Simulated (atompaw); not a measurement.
Pseudopotential generation for U: PAW (atompaw), LDA (PW92), scalar-relativistic.

atompaw 4.2.0.5 input, output lines left out:

```
U 92
LDA-PW scalarrelativistic loggrid 2001 logderivrange -6 5 276
7 7 6 5 0 0
7 1 0
6 2 1
5 3 3
0 0 0
c
c
c
c
c
v
v
c
c
c
c
v
v
c
c
c
v
c
v
3
3.00 2.35 2.80 1.90
n
n
y
1.55
n
y
0.2
n
custom rrkj vanderbiltortho sinc
4 0 troulliermartins
1.65
2.00
2.15
3.00
3.00
3.00
2.00
3.00
```

Calculated quality:

* Cutoffs needed: 35 Ry and 50 Ry (the cutoffs (Ry, on a coarse ladder) from which the occupation-weighted sum of valence levels, in a spherical-Bessel basis at the reference potential, stays within 10 and 1 mRy of its value at 400 Ry)
* Ghost test: no extra level below or beside the all-electron valence levels (s, p, d, f tested) (spherical-Bessel basis up to 400 Ry, 20 bohr box)
* Lowest eigenvalue of the overlap operator: 0.09 (p channel)
* Overlap eigenvalues printed by atompaw (projector basis): 0.0199, 0.0694, 0.0963, 0.202, 16.1, 33.6, 35.3, 432
* Share of each valence orbital outside the PAW sphere: 6s 1 %, 7s 78 %, 6p 4 %, 7p 95 %, 6d 49 %, 5f 5 %

Generation and tests took about 13 s on one core of a shared server CPU.
